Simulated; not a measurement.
Problem. Isoelectronic series with 36 electrons, all held in the configuration [Kr], which need not be the ground one along the series. Method: Dirac Kohn-Sham, PBEsol, spin-unpolarised, spherical densities, finite nucleus; Fermi nuclear charge, rms radius of each element as measured or else 0.836 A^(1/3) + 0.57 fm; computed with a radial shooting solver on a logarithmic mesh with Libxc functionals. Total energies (hartree) and orbital eigenvalues (eV):

ion    E (hartree)      4p3/2      4p1/2      4s1/2
Po48+  -20606.0964  -2711.613  -2898.926  -3022.776
U56+   -25607.1759  -3570.877  -3878.573  -4025.861
Fm64+  -31380.3600  -4552.344  -5041.853  -5214.320
Hs72+  -38069.7145  -5659.201  -6421.822  -6619.367

Estimate the row of Lv80+.

Solution. E (hartree) -45892.9379; 4p3/2 -6894.922; 4p1/2 -8070.265; 4s1/2 -8286.100.

Cost: 5 timed runs behind this took 0.08 to 0.09 s of wall time each (median 0.09 s), on one thread (processor not recorded).
